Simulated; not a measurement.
The astatine ion At5+, 80 electrons, occupied as [Hg]. Calculated with a radial shooting solver on a logarithmic mesh with Libxc functionals: scalar-relativistic Kohn-Sham, PBE, spin-unpolarised, spherical densities, finite nucleus; Fermi nuclear charge, rms radius 5.5391 fm.

Normalised radial functions P(r) = r R(r), r in bohr:

r,5s
0.0007885,0.0928
0.00106,0.1139
0.001414,0.1377
0.001886,0.1642
0.002515,0.1922
0.003382,0.2200
0.004511,0.2416
0.006016,0.2507
0.008088,0.2368
0.01079,0.1883
0.01439,0.0949
0.01919,-0.0450
0.0258,-0.2159
0.03441,-0.3522
0.0459,-0.3689
0.06171,-0.1766
0.0823,0.1896
0.1098,0.5093
0.1464,0.4398
0.1968,-0.1452
0.2625,-0.7254
0.3502,-0.5811
0.4708,0.3750
0.6279,1.2296
0.8375,1.2864
1.117,0.7518
1.502,0.2481
2.003,0.0461
2.672,0.0041
3.592,0.0001
4.791,0.0000

5s: eigenvalue -241.16 eV, 4 radial nodes at r = 0.0176, 0.0716, 0.185, 0.425 bohr, <r> = 0.788 bohr, 90 % of the charge inside 1.12 bohr.

The calculation behind this took 0.14 s of wall time on one thread (processor not recorded).
